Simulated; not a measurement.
Gas-phase electronic energies from the program, PBE0-D4/def2-TZVP geometries. CCSD(T)/CBS is the MP2 limit (def2-TZVPP, def2-QZVPP) plus CCSD(T) − MP2 in def2-TZVPP, frozen cores. DFT in def2-TZVPP. B3LYP here is the variant with VWN-RPA as its local correlation; programs differ in this. For Ga, Ge outer-core shells are correlated without core-valence functions, which leaves a few kJ/mol of doubt a bond. Scalar relativity is left out up to krypton. Each species was taken in one conformer, which may not be the lowest.

Reaction (germylene formation by 1,1-elimination): `[CH3][GaH][GeH2][F]` → `[CH3][GaH][F]` + `[GeH2]`

| level | ΔE (kJ/mol) | difference from CCSD(T)/CBS |
| --- | --- | --- |
| r2SCAN-D4 | 165.3 | 14.2 |
| PBE0-D4 | 163.4 | 12.3 |
| B3LYP-D4 | 140.7 | -10.4 |
| ωB97X-V | 156.1 | 5.0 |
| ωB97M-V | 143.9 | -7.2 |
| r2SCAN | 163.5 | 12.4 |
| PBE0 | 157.2 | 6.1 |
| HF/def2-TZVPP | 124.5 | -26.6 |
| MP2/def2-TZVPP | 165.8 | 14.7 |
| SCS-MP2/def2-TZVPP | 152.9 | 1.8 |
| CCSD/def2-TZVPP | 149.6 | -1.5 |
| HF/def2-QZVPP | 123.2 | -27.9 |
| MP2/def2-QZVPP | 163.8 | 12.7 |
| HF/CBS(def2) | 123.0 | -28.1 |
| MP2/CBS(def2) | 163.1 | 12.0 |
| CCSD/CBS(def2) | 147.0 | -4.1 |
| CCSD(T)/CBS | 151.1 | 0 |

Largest T1 diagnostic among the species: 0.013.

In def2-TZVPP, CCSD(T) changes the Hartree–Fock value by +29.2 kJ/mol (the triples alone add +4.1 kJ/mol) and MP2 changes it by +41.2 kJ/mol. The D4 term adds +11.1 kJ/mol with B3LYP and +6.1 kJ/mol with PBE0; it sums over pairs of atoms, weighted by their polarisabilities, and B3LYP, whose exchange is more repulsive, gets the larger term. From PBE to PBE0 (25 % exact exchange), in def2-TZVPP and without D4, ΔE moves by +8.0 kJ/mol.

CCSD(T)/CBS has its own doubt, a few kJ/mol and more with outer-core shells, so smaller differences from it don't rank the levels.

Wall times of runs on species here (3 to 10 atoms): PBE0-D4/def2-TZVPP single point (3 runs), 0.55 to 3 s each; B97M-V/def2-TZVPP single point (2 runs), 1.7 to 4.7 s each; PBE0-D4/def2-TZVP relaxation (3 runs), 2.7 to 40 s each; CCSD(T)/def2-TZVPP single point (3 runs), 1.2 s to 3.1 min each. They ran on 2 to 4 threads of Arm Neoverse V2 (where recorded). Some hosts were shared with other jobs. The program was a development build.
